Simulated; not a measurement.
Reactions of `C=C[CH2][InH2]`.

Computed with an electronic-structure code on PBE0-D4/def2-TZVP structures; ΔE is electronic, products minus reactants. CCSD(T)/CBS is the MP2 limit (def2-TZVPP, def2-QZVPP) plus CCSD(T) − MP2 in def2-TZVPP, frozen cores. This one scheme is used for every species, atoms too. DFT in def2-TZVPP. No spin–orbit coupling; open shells (•) take unrestricted orbitals. Spin–orbit coupling would lower the free atoms: a little for C; strongly for In. def2 core potentials past Kr. For Br, In, Se outer-core shells are correlated without core-valence functions, so the limit isn't a true one: a few kJ/mol of doubt a bond, and 10 to 20 or more in all where bonds break to atoms. Scalar relativity is left out up to krypton. Each species was taken in one conformer, which may not be the lowest.

```json
{"reaction": "`C=C[CH2][InH2]` → 3 C• + 7 H• + In•", "CCSD(T)/CBS(def2) (kJ/mol)": "3852"}
{"reaction": "`C=C[CH2][InH2]` + `N=C=O` → `O=C=[N][InH2]` + propene", "CCSD(T)/CBS(def2) (kJ/mol)": "?"}
{"reaction": "`C=C[CH2][InH2]` + NH₃ → `[NH2][InH2]` + propene", "CCSD(T)/CBS(def2) (kJ/mol)": "-30"}
{"reaction": "`C=C[CH2][InH2]` + `C#COC=O` → `C#[C][InH2]` + `C=CCOC=O`", "CCSD(T)/CBS(def2) (kJ/mol)": "?"}
{"reaction": "`C=C[CH2][InH2]` + `CC(F)=[Se]` → `F[C](=[Se])[InH2]` + `C=CCC`", "CCSD(T)/CBS(def2) (kJ/mol)": "12"}
{"reaction": "`C=C[CH2][InH2]` + CH₃SH → `C[S][InH2]` + propene", "CCSD(T)/CBS(def2) (kJ/mol)": "-104"}
{"reaction": "`C=C[CH2][InH2]` + `C=[CH][AlH2]` → `C=C[C](=C)[AlH2]` + `[CH3][InH2]`", "CCSD(T)/CBS(def2) (kJ/mol)": "-10"}
{"reaction": "`C=C[CH2][InH2]` + H–F → `C=CCF` + `[InH3]`", "CCSD(T)/CBS(def2) (kJ/mol)": "?"}
{"reaction": "`C=C[CH2][InH2]` + HBr → `[Br][InH2]` + propene", "CCSD(T)/CBS(def2) (kJ/mol)": "-158"}
{"reaction": "`C=C[CH2][InH2]` + H₂ → `[CH3][InH2]` + ethylene", "CCSD(T)/CBS(def2) (kJ/mol)": "-37"}
```

Question: Fill in the missing values. (An estimate is asked.)

Answer: Computed: `C=C[CH2][InH2]` + `N=C=O` → `O=C=[N][InH2]` + propene: -91.8 kJ/mol; `C=C[CH2][InH2]` + `C#COC=O` → `C#[C][InH2]` + `C=CCOC=O`: -87.7 kJ/mol; `C=C[CH2][InH2]` + H–F → `C=CCF` + `[InH3]`: +88.9 kJ/mol.

Largest T1 diagnostic: 0.018, for `F[C](=[Se])[InH2]`.

Wall-clock times of runs on species here (2 to 12 atoms): PBE0-D4/def2-TZVPP single point (24 runs), 0.05 to 6 s each on 2 to 4 threads; CCSD(T)/def2-TZVPP single point (24 runs), 0.1 s to 6.5 min each on 2 to 4 threads, plus one NVIDIA H100 GPU for 2 of the runs; MP2/def2-QZVPP single point (13 runs), 3.8 to 32 s each on 2 to 4 threads; PBE0-D4/def2-TZVP vibrational analysis (22 runs), 0.15 s to 3.7 min each on 2 to 4 threads. They ran on various AMD EPYC, Arm Neoverse and Intel Xeon processors (where recorded). Some hosts and some GPUs were shared, so the times are rough. The program was a development build.
